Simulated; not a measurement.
**Relative stability**

The two ends of one reaction step of CH7NOSi, closed shell (PBE0-D4/def2-TZVP).

A:

```
11
angstrom
Si -0.8685 0.5698 0.6955
N -0.0584 -0.7527 -0.0086
C 0.7245 -0.7139 -1.2235
O 0.0836 1.7817 1.2867
H 0.6916 1.5569 1.9923
H -1.6712 1.2785 -0.3279
H -1.6943 -0.0284 1.7788
H 0.0037 -1.6178 0.5016
H 0.4851 -1.5538 -1.8832
H 0.4989 0.2029 -1.7738
H 1.8051 -0.7232 -1.0380
```

B:

```csv
atom,x (Å),y (Å),z (Å)
Si1,-1.0964,0.7974,0.7184
N2,0.2651,-0.5528,0.3407
C3,0.8803,-0.3039,-0.9791
O4,-0.3799,2.1367,0.4992
H5,0.9646,-0.4360,1.0702
H6,-2.1216,0.2635,-0.2382
H7,-1.4611,0.2861,2.0800
H8,-0.0898,-1.5032,0.4110
H9,0.1335,-0.4909,-1.7500
H10,1.1585,0.7488,-1.0116
H11,1.7469,-0.9456,-1.1406
```

Basis: def2-TZVPP; cores frozen in the correlated methods. B3LYP uses VWN-RPA correlation.

(1) Which structure is lower at CCSD(T), and by how much? (To be estimated.)

No T1 diagnostic of these runs exceeds 0.014.

Answers

(1) Computed: A, by 109.9 kJ/mol (electronic energy, against the other). By their contacts, A is CH₇NOSi ([CH3][NH][SiH2][OH]) and B is CH₇NOSi ([CH3][NH2][SiH2][O]).

All methods give the same order:

```json
{"method": "SPW92", "E(B) − E(A) (kJ/mol)": "105.3"}
{"method": "PBE-D4", "E(B) − E(A) (kJ/mol)": "99.2"}
{"method": "BLYP-D4", "E(B) − E(A) (kJ/mol)": "97.4"}
{"method": "r2SCAN-D4", "E(B) − E(A) (kJ/mol)": "106.1"}
{"method": "B97M-V", "E(B) − E(A) (kJ/mol)": "106.4"}
{"method": "PBE0-D4", "E(B) − E(A) (kJ/mol)": "112.5"}
{"method": "B3LYP-D4", "E(B) − E(A) (kJ/mol)": "109.3"}
{"method": "r2SCAN0-D4", "E(B) − E(A) (kJ/mol)": "116.3"}
{"method": "BHLYP-D4", "E(B) − E(A) (kJ/mol)": "122.8"}
{"method": "CAM-B3LYP-D4", "E(B) − E(A) (kJ/mol)": "115.5"}
{"method": "wB97X-V", "E(B) − E(A) (kJ/mol)": "113.8"}
{"method": "wB97M-V", "E(B) − E(A) (kJ/mol)": "113.0"}
{"method": "B2PLYP", "E(B) − E(A) (kJ/mol)": "108.7"}
{"method": "PBE-QIDH", "E(B) − E(A) (kJ/mol)": "115.5"}
{"method": "RPA on PBE", "E(B) − E(A) (kJ/mol)": "105.1"}
{"method": "HF", "E(B) − E(A) (kJ/mol)": "136.5"}
{"method": "MP2", "E(B) − E(A) (kJ/mol)": "107.2"}
{"method": "CCSD", "E(B) − E(A) (kJ/mol)": "115.4"}
{"method": "CCSD(T)", "E(B) − E(A) (kJ/mol)": "109.9"}
```

Labels in which every atom is bracketed show which atoms are joined, not bond orders.

For scale, one of the runs: CCSD(T)/def2-TZVPP, 233 basis functions (an equivalent command: `dft run in.yaml --threads 4`). Time: 94 s of wall clock on 4 CPU threads; the host was shared. Peak host memory: 4.2 GiB.
